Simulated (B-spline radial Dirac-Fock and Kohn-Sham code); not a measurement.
Conversion-electron coefficients: Po, 22.6 keV

Z = 84 (polonium), transition energy 22.6 keV. Model: a Dirac-Hartree-Slater potential of the neutral atom with a Latter tail (no hole, which puts coefficients of high multipoles low close above an edge), finite nucleus with surface currents. Program: a B-spline atomic structure program. The K shell is not open to conversion at this energy. Subshells that would emit electrons below 1 keV are left out.

| subshell | electron energy (keV) | E3 | E4 | E5 | M4 | M5 |
| --- | --- | --- | --- | --- | --- | --- |
| L1 | 5.66 | 3340 | 39000 | 316000 | 4.28e+06 | 3.32e+07 |
| L2 | 6.36 | 338000 | 8.19e+06 | 1.07e+08 | 104000 | 935000 |
| L3 | 8.79 | 386000 | 1.14e+07 | 2.02e+08 | 2.66e+08 | 8.11e+09 |
| M1 | 18.45 | 1610 | 53500 | 1.40e+06 | 5.90e+06 | 1.75e+08 |
| M2 | 18.75 | 125000 | 6.91e+06 | 2.69e+08 | 262000 | 7.79e+06 |
| M3 | 19.30 | 129000 | 6.61e+06 | 2.35e+08 | 1.31e+08 | 8.21e+09 |
| M4 | 19.80 | 17200 | 1.02e+07 | 1.50e+09 | 1.50e+06 | 1.10e+08 |
| M5 | 19.92 | 27900 | 1.24e+07 | 1.63e+09 | 3.38e+07 | 6.90e+09 |
| N1 | 21.61 | 505 | 20600 | 694000 | 2.08e+06 | 7.38e+07 |
| N2 | 21.75 | 34800 | 2.20e+06 | 1.01e+08 | 97900 | 3.46e+06 |
| N3 | 21.90 | 35000 | 1.97e+06 | 7.93e+07 | 3.82e+07 | 2.71e+09 |
| N4 | 22.10 | 4840 | 3.02e+06 | 4.85e+08 | 484000 | 3.93e+07 |
| N5 | 22.13 | 7900 | 3.64e+06 | 5.17e+08 | 9.96e+06 | 2.18e+09 |
| N6 | 22.42 | 11.8 | 10100 | 1.50e+07 | 17200 | 4.10e+06 |
| N7 | 22.42 | 8.68 | 21500 | 2.04e+07 | 15100 | 3.27e+07 |
| total |  | 1.13e+06 | 6.86e+07 | 5.36e+09 | 5.04e+08 | 2.96e+10 |

**Question.** For a pure E3 transition, what fraction of decays emits a photon?

**Answer.** 1/(1 + α) = 8.86e-07 with the total α = 1.13e+06; the total includes the outer subshells that are not listed.

Values without a named source are computed, but for edge energies of neutral atoms, which are taken from tables.
